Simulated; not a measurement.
The numbers below are computed, except where a source is named.
Fr3+, configuration [Hg] 6p3 7s1 (not the ground configuration). Level of theory: Dirac Kohn-Sham, PBEsol, spin-unpolarised, spherical densities, finite nucleus; open shells are shared between the two j in proportion to 2j + 1; Fermi nuclear charge, rms radius 5.6951 fm (a radial shooting solver on a logarithmic mesh with Libxc functionals).

Unscreened Slater integrals over Kohn-Sham orbitals (eV). Large and small components are both included.

\begin{tabular}{lr}
integral & value \\ \hline
F0(7s1/2,7s1/2) & 6.7862 \\
F0(7s1/2,6p3/2) & 8.0166 \\
G1(7s1/2,6p3/2) & 1.0729 \\
F0(7s1/2,6p1/2) & 8.1605 \\
G1(7s1/2,6p1/2) & 0.76262 \\
F0(7s1/2,6s1/2) & 8.3044 \\
G0(7s1/2,6s1/2) & 0.46723 \\
F0(6p3/2,6p3/2) & 11.684 \\
F2(6p3/2,6p3/2) & 6.4331 \\
F0(6p3/2,6p1/2) & 12.240 \\
G2(6p3/2,6p1/2) & 6.4694 \\
F0(6p3/2,6s1/2) & 12.781 \\
G1(6p3/2,6s1/2) & 7.7529 \\
F0(6p1/2,6p1/2) & 12.929 \\
F0(6p1/2,6s1/2) & 13.615 \\
G1(6p1/2,6s1/2) & 9.3246 \\
F0(6s1/2,6s1/2) & 14.467 \\
\end{tabular}

The calculation behind this took 0.17 s of wall time on one thread (processor not recorded).
